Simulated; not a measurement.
Ideal-gas functions of C₂H₃ISi, SMILES `IC1=C[SiH2]1` at 500 K and 1 bar, from a frequency run at PBE0-D4/def2-TZVP.

Molar mass 182.04 g/mol, point group Cs (symmetry number 1), electronic degeneracy 1, moments of inertia 32.366, 427.413, 453.708 u Å². Harmonic wavenumbers (cm⁻¹, unscaled): 209, 247, 326, 555, 652, 661, 753, 834, 899, 978, 1043, 1590, 2240, 2251, 3225.

Use S(trans) = R[1.5 ln M + 2.5 ln T − 1.1517]; rotational temperatures θ = 24.2544 K / I; S(rot) = R[ln(√π/σ · √(T³/θAθBθC)) + 1.5]; for each mode x = 1.438777 ν̃/T, S = R[x/(eˣ − 1) − ln(1 − e⁻ˣ)] and H = RT x/(eˣ − 1); 1 cm⁻¹ = 0.0119627 kJ/mol; R = 8.31446 J/(mol·K).

Problem. By hand: the entropy, in J/(mol·K).

Solution. Translation 184.5. Rotation: θ = 0.7494, 0.0567, 0.0535 K, giving 120.0. Vibration, mode by mode: 12.67, 11.33, 9.14, 5.25, 4.20, 4.12, 3.34, 2.78, 2.40, 2.01, 1.73, 0.48, 0.10, 0.10, 0.01, in all 59.7. Electronic 0.0. Sum 364.2 J/(mol·K).

Problem. By hand: H − E and G − E in kJ/mol, counted from the electronic energy.

Solution. Zero-point energy ½ × 16463 × 0.0119627 = 98.5; thermal vibration 17.6; translation, rotation and pV give 4 RT = 16.6. H − E = 132.7 kJ/mol, and G − E = 132.7 − 500 × 364.2/1000 = -49.4 kJ/mol.

Vibration gives 16 % of the entropy.

Wall-clock times of runs on this molecule (7 atoms): PBE0-D4/def2-TZVP relaxation, 37 s; PBE0-D4/def2-TZVP vibrational analysis, 2.3 min. They ran on 2 threads of Arm Neoverse V1. The hosts were shared, and the program was a development build.
